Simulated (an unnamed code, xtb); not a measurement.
## CH3F2In: where a starting geometry ends

The starting geometry of this gas-phase singlet has its atoms placed at random.

```xyz
7

C    -1.7873   -0.4300   -0.4758
F     1.7580   -0.0979   -0.9369
F     0.6831    0.7795   -1.6909
In    0.5433   -1.0727   -0.2641
H    -0.5192    0.4494   -0.1096
H    -0.3292   -1.3076   -1.7129
H    -1.8046    0.4730    0.4980
```

Problem. Guess where an optimisation with r2SCAN-D4/def2-SVP ends from this start.

Solution. It ends as `F[CH2][InH][F]`. Distances that change by over a tenth: C1–In4 (2.43 → 2.18 Å), C1–H7 (1.33 → 1.10 Å), F2–In4 (1.70 → 1.98 Å), F3–In4 (2.34 → 2.99 Å). Contacts that open: In4–H5 (1.86 → 2.75 Å). Contacts that close: C1–F3 (3.01 → 1.38 Å), C1–H5 (1.59 → 1.10 Å).

The energy falls by 14.44 eV over 31 steps:

```
step  E − E(last) (eV)
   1            14.443
   4             6.799
   8             2.676
  11             1.018
  14             0.210
  18             0.090
  21             0.030
  24             0.013
  28             0.001
  31             0.000
```

Final geometry (Å):

```xyz
7

C    -0.8638    0.6007   -0.4376
F     1.7332   -1.3986    0.3622
F    -1.8056    0.9211   -1.3960
In    0.4280   -1.0375   -1.0800
H    -0.2386    1.4858   -0.2237
H     0.6640   -2.0863   -2.4151
H    -1.3731    0.3083    0.4977
```

From the same start GFN2-xTB ends elsewhere, at `[CH3][In]([F])[F]`.

From so rough a start the end depends on the optimiser's path, so another program may land elsewhere. The end wasn't checked by frequencies. Atoms past krypton carry core potentials, without spin–orbit terms. Run with the unnamed code, 40 s on 2 threads of Intel(R) Xeon(R) Platinum 8488C (Sapphire Rapids), on a shared host.
